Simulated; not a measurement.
Pu50+, configuration [Kr] 4d8. Method: Dirac Kohn-Sham, BLYP, spin-unpolarised, spherical densities, finite nucleus; open shells fill j = l - 1/2 first; Fermi nuclear charge, rms radius 5.8948 fm; computed with a radial shooting solver on a logarithmic mesh with Libxc functionals. Some entries of the table are withheld. Estimate them.

| orbital | occ. | eigenvalue (hartree) | <r^2> (bohr^2) | r(max) (bohr) |
|---|---|---|---|---|
| 1s1/2 | 2 | -4569.803 | 0.0002466 | 0.007818 |
| 2s1/2 | 2 | -934.2149 | 0.003616 | 0.04699 |
| 2p1/2 | 2 | -905.7189 | 0.002476 | (1) |
| 2p3/2 | 4 | -749.0766 | 0.003637 | (2) |
| 3s1/2 | 2 | -303.4115 | 0.02304 | 0.1323 |
| 3p1/2 | 2 | -290.4719 | 0.02060 | 0.1222 |
| 3p3/2 | 4 | -253.4667 | 0.02637 | 0.1401 |
| 3d3/2 | 4 | -233.1137 | (3) | 0.1075 |
| 3d5/2 | 6 | -225.6654 | (4) | 0.1123 |
| 4s1/2 | 2 | -135.0509 | 0.09441 | 0.2840 |
| 4p1/2 | 2 | -129.2188 | 0.09214 | 0.2784 |
| 4p3/2 | 4 | -117.4651 | 0.1108 | 0.3078 |
| 4d3/2 | 4 | -108.4153 | 0.1035 | 0.2911 |
| 4d5/2 | 4 | -106.0661 | 0.1086 | 0.2989 |

Answer. 
(1) 2p1/2 r(max) (bohr): 0.03331
(2) 2p3/2 r(max) (bohr): 0.04250
(3) 3d3/2 <r^2> (bohr^2): 0.01968
(4) 3d5/2 <r^2> (bohr^2): 0.02119

Run time: the run behind this needed 0.1 s of wall time on one thread (processor not recorded).
